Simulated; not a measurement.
Spin states of TaH3, started trigonal planar. Each multiplicity (1, 3) was relaxed separately, from its own PBE0/def2-TZVP with def2 ECPs geometry; that of the singlet:

```xyz
4

Ta    -0.0069    -0.0117    -0.0002
H      1.7677    -0.0145    -0.0172
H     -0.8200     1.5656    -0.0063
H     -0.9407    -1.5394     0.0237
```

Charge 0. Energies are electronic, without zero-point terms. Only these multiplicities were tried. The multiplicity alone is fixed; the spatial state is the one that the search reached.

Results with CCSD(T)/def2-TZVP with def2 ECPs (unrestricted):

| state | ΔE (kcal/mol) | <S²> of the reference | point group | bonding | Hessian |
|---|---|---|---|---|---|
| broken-symmetry M_S = 0 state | 4.8 | 0.96 | C2v | same bonds, trigonal planar | minimum |
| triplet | 0.0 | 2.02 | C2v | same bonds, trigonal planar | minimum |

- broken-symmetry M_S = 0 state: distances Ta1–H2 1.786 Å, Ta1–H3 1.786 Å, Ta1–H4 1.800 Å; angles at Ta1 116, 122, 122°.
- triplet: distances Ta1–H2 1.790 Å, Ta1–H3 1.790 Å, Ta1–H4 1.808 Å; angles at Ta1 116, 122, 122°.

Frozen orbitals beyond the core potentials: 0. Spin–orbit coupling is left out, which matters for heavy atoms.
broken-symmetry M_S = 0 state: With <S²> = 0.96 for the reference, this M_S = 0 solution mixes singlet and triplet and is not a pure singlet.
